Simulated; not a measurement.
Consider the redistribution: `CB(Cl)CF` + `OB(F)O[SiH3]` → `CB(Cl)O[SiH3]` + `OB(F)CF`.

Calculated with an electronic-structure code (gas phase, PBE0-D4/def2-TZVP geometries, no zero-point term in ΔE). CCSD(T)/CBS is the MP2 limit (def2-TZVPP, def2-QZVPP) plus CCSD(T) − MP2 in def2-TZVPP, frozen cores. Functionals use def2-TZVPP. B3LYP here is the variant with VWN-RPA as its local correlation; programs differ in this. HSE06 is defined as in plane-wave codes. One conformer a species, not always the lowest.

```
             level  ΔE (kcal/mol)  difference from CCSD(T)/CBS
       LDA (SPW92)           -4.0                         -0.6
           BLYP-D4           -4.1                         -0.7
         r2SCAN-D4           -3.1                          0.3
            B97M-V           -2.9                          0.5
           PBE0-D4           -3.2                          0.2
          B3LYP-D4           -3.4                          0.0
        r2SCANh-D4           -2.9                          0.5
        r2SCAN0-D4           -2.6                          0.8
          HSE06-D4           -3.1                          0.3
          BHLYP-D4           -2.7                          0.7
      CAM-B3LYP-D4           -3.3                          0.1
           ωB97X-V           -3.3                          0.1
           ωB97M-V           -3.4                          0.0
            B2PLYP           -3.2                          0.2
          PBE-QIDH           -2.8                          0.6
            revPBE           -3.5                         -0.1
              BLYP           -3.6                         -0.2
            r2SCAN           -3.0                          0.4
             B3LYP           -3.0                          0.4
           r2SCANh           -2.8                          0.6
           r2SCAN0           -2.5                          0.9
             HSE06           -2.9                          0.5
             BHLYP           -2.2                          1.2
           LC-ωPBE           -3.2                          0.2
RPA@PBE/def2-TZVPP           -3.7                         -0.3
       HF/def2-SVP           -1.7                          1.7
      MP2/def2-SVP           -4.0                         -0.6
     CCSD/def2-SVP           -3.6                         -0.2
  CCSD(T)/def2-SVP           -4.0                         -0.6
     HF/def2-TZVPP           -1.0                          2.4
    MP2/def2-TZVPP           -3.3                          0.1
SCS-MP2/def2-TZVPP           -3.1                          0.3
   CCSD/def2-TZVPP           -2.7                          0.7
CCSD(T)/def2-TZVPP           -3.2                          0.2
     HF/def2-QZVPP           -1.1                          2.3
    MP2/def2-QZVPP           -3.4                          0.0
SCS-MP2/def2-QZVPP           -3.2                          0.2
      HF/CBS(def2)           -1.1                          2.3
     MP2/CBS(def2)           -3.5                         -0.1
    CCSD/CBS(def2)           -2.9                          0.5
       CCSD(T)/CBS           -3.4                            0
```

Largest T1 diagnostic among the species: 0.012.

From BLYP to BHLYP (50 % exact exchange), in def2-TZVPP and without D4, ΔE moves by +1.4 kcal/mol. In def2-TZVPP, CCSD(T) changes the Hartree–Fock value by −2.2 kcal/mol (the triples alone add −0.5 kcal/mol) and MP2 changes it by −2.3 kcal/mol. Leaving LDA and LC-ωPBE aside and taking each functional with its dispersion term where it has one, the values spread over 1.6 kcal/mol, from BLYP-D4 to r2SCAN0-D4.

CCSD(T)/CBS has its own doubt, a few kJ/mol and more with outer-core shells, so smaller differences from it don't rank the levels.

Wall times of runs on species here (8 to 11 atoms): LC-wPBE/def2-TZVPP single point (2 runs), 1.1 to 1.9 s each; BHLYP-D4/def2-TZVPP single point (4 runs), 1.1 to 7 s each; r2SCANh-D4/def2-TZVPP single point (4 runs), 1.9 to 12 s each; CCSD(T)/def2-SVP single point (4 runs), 2 to 10 s each; MP2/def2-QZVPP single point (4 runs), 7.5 to 42 s each; PBE0-D4/def2-TZVP vibrational analysis (4 runs), 46 s to 4.2 min each. They ran on 2 to 4 threads of AMD EPYC 9R45 or Intel Xeon Platinum 8488C (where recorded). Some hosts were shared, so the times are rough. The program was a development build.
